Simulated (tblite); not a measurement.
Species: C₆H₄ClNO₂.
Bonds: O1–N2 (double), N2–O3, N2–C4, C4–C5 (aromatic), C5–C6 (aromatic), C6–C7 (aromatic), C7–Cl8, C7–C9 (aromatic), C9–C10 (aromatic), C4–C10 (aromatic). Hydrogens: H11 on C5; H12 on C6; H13 on C9; H14 on C10.

All values are computed: GFN2-xTB (tblite) harmonic vibrations without scaling, gas phase. Errors from tens to a few hundred cm⁻¹ against measured bands are possible.

Problem. How many normal modes are there?

Solution. 14 atoms, non-linear: 3N − 6 = 36.

Problem. What is the point group of the computed structure, and how do the modes divide by symmetry?

Solution. C2v. The vibrations span 13 a1 + 4 a2 + 19 of b1 or b2.

Problem. How many distinct wavenumbers does the calculation give?

Solution. 36: C2v has no degenerate species.

Problem. How many fundamentals are allowed in the infrared by symmetry?

Solution. 32 of 36: in C2v a2 modes are forbidden. All fundamentals are allowed in the Raman spectrum.

Problem. Which of the modes above 1550 cm⁻¹ are stretches that can be named?

Solution. aromatic C–H 3101.5, 3102.2, 3114, 3115; not assigned to one kind of bond 1569, 1577, 1663 cm⁻¹.

Problem. How are the modes spread over the spectrum?

Solution. 3 under 200 cm⁻¹; 8 from 200 to 600 cm⁻¹; 9 from 600 to 1000 cm⁻¹; 9 from 1000 to 1550 cm⁻¹; 3 from 1550 to 2000 cm⁻¹; 4 above 2600 cm⁻¹.

Problem. Give the mode at 3101.5 cm⁻¹ as a wavelength, a frequency, a period and a quantum of energy.

Solution. 3.224 μm, 92.98 THz, 10.8 fs, 384.5 meV or 37.1 kJ/mol.

Problem. How far is the lowest real mode excited at 500 K, as a harmonic oscillator?

Solution. 47.5 cm⁻¹ is a vibrational temperature θ of 68 K. The population of v = 1 over v = 0 is exp(−θ/T) = 0.87, and the mean quantum number is 6.8.

On Intel Xeon Platinum 8375C at 2.90 GHz, one thread, shared host, this took 1.2 s of wall time. The figure is for the frequency step alone.

Shape of the structure used: `[O:1]=[N+:2]([O-:3])[c:4]1[cH:5][cH:6][c:7]([Cl:8])[cH:9][cH:10]1`: O1–N2–C4–C5 0°.
